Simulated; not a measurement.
Tetraazaporphyrin complexes: gap (eV) at several levels, gas phase, relaxed structures. Core potentials for Ag, Rh in the def2 sets, no spin–orbit coupling. HOMO and LUMO are taken over both spins. Singlets are spin-restricted. Names give formal oxidation states. A dash marks a value that wasn't run or was left out as unsound. The structures are stationary points that may keep the symmetry of their start. Remarks come from the PBE and PBE0 runs and from stability tests at other levels; not every state was tested.

| species | state | geometry | PBE-D4/def2-TZVP | r2SCAN-D4/def2-TZVP | PBE0-D4/def2-SVP | PBE0-D4/def2-TZVP | remarks |
| --- | --- | --- | --- | --- | --- | --- | --- |
| Ag tetraazaporphyrin (C16H8AgN8) | doublet | PBE-D4/def2-SVP | 0.31 | – | 2.05 | 2.04 | – |
| Ca tetraazaporphyrin (C16H8CaN8) | singlet | PBE-D4/def2-SVP | 1.81 | 1.89 | 2.87 | 2.81 | – |
| RhCl tetraazaporphyrin (C16H8ClN8Rh) | singlet | PBE-D4/def2-SVP | 1.32 | 1.61 | 3.02 | 2.96 | restricted SCF unstable in HF |
| CoCl tetraazaporphyrin (C16H8ClCoN8) | singlet | PBE-D4/def2-SVP | 1.02 | 1.42 | 2.94 | 2.88 | restricted SCF unstable in HF |

(1) Estimate the column for PBE-D4/def2-SVP.

(1) Ag tetraazaporphyrin (C16H8AgN8) 0.31; Ca tetraazaporphyrin (C16H8CaN8) 1.85; RhCl tetraazaporphyrin (C16H8ClN8Rh) 1.34; CoCl tetraazaporphyrin (C16H8ClCoN8) 1.00.

Over the 3 species that have every level, the mean is 1.40 at PBE-D4/def2-SVP, 1.39 at PBE-D4/def2-TZVP, 1.64 at r2SCAN-D4/def2-TZVP, 2.94 at PBE0-D4/def2-SVP, 2.88 at PBE0-D4/def2-TZVP. Orbital gaps grow with the share of exact exchange and aren't one observable across functionals.

Time and hardware: 49 timed runs behind this (inputs of 33 to 34 atoms) took 2.6 s to 2.5 min of wall time each (median 19 s), on 2 to 8 threads of AMD EPYC 7R13 or AMD EPYC 7R43, plus one NVIDIA H100 GPU for 44 of the runs. The hosts and some GPUs were shared with other jobs. The program was a development build.
